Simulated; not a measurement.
Isoelectronic series with 74 electrons, each ion in its NIST ground configuration. Calculated with a radial shooting solver on a logarithmic mesh with Libxc functionals: Dirac Kohn-Sham, PBEsol, spin-unpolarised, spherical densities, point nucleus; open shells fill j = l - 1/2 first. Total energies (hartree) and orbital eigenvalues (eV):

ion,configuration,E (hartree),5d5/2,5d3/2,5p3/2,5p1/2
Md27+,[Xe] 4f14 5d6,-35564.1653,-777.3371,-797.6239,-924.4357,-1043.452
Rf30+,[Xe] 4f14 5d6,-38395.4180,-917.9862,-942.8129,-1080.028,-1226.879
Bh33+,[Xe] 4f14 5d6,-41396.8365,-1068.829,-1098.860,-1246.553,-1426.584

Estimate the row of Ds36+ ([Xe] 4f14 5d6).

Answer. E (hartree) -44584.8549; 5d5/2 -1229.815; 5d3/2 -1265.775; 5p3/2 -1424.032; 5p1/2 -1643.621.

Cost: 4 timed runs behind this took 0.22 s of wall time each, on one thread (processor not recorded).
